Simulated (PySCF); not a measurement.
Method: PBE-D3(BJ)/def2-TZVP // PBE0-D3(BJ)/def2-SVP in PySCF 2.14.0. All species are isolated molecules in the gas phase. One relaxed conformer stands for a flexible species; it need not be the lowest. Excitations are Tamm–Dancoff values on a coarser integration grid. The basis has no diffuse functions, so Rydberg states are missing or too high.

Reference species: [Al(CH3)3(H2O)] (neutral, multiplicity 1).

```yaml
HOMO–LUMO gap: 4.39 eV
S1 excitation (TDA): 4.43 eV
S1 oscillator strength: 0.008
LUMO: -1.24 eV
```

Changed species: [Al(CH3)3(NCH)] (adduct with NCH; the reference has adduct with H2O).

Q: What does the change do to the HOMO–LUMO gap, S1 excitation (TDA), S1 oscillator strength and LUMO?

A: the HOMO–LUMO gap decreases by 1.18 eV, to 3.21 eV; the S1 excitation (TDA) falls by 1.22 eV, to 3.21 eV; the S1 oscillator strength is nearly the same; the LUMO drops by 1.11 eV, to -2.35 eV.
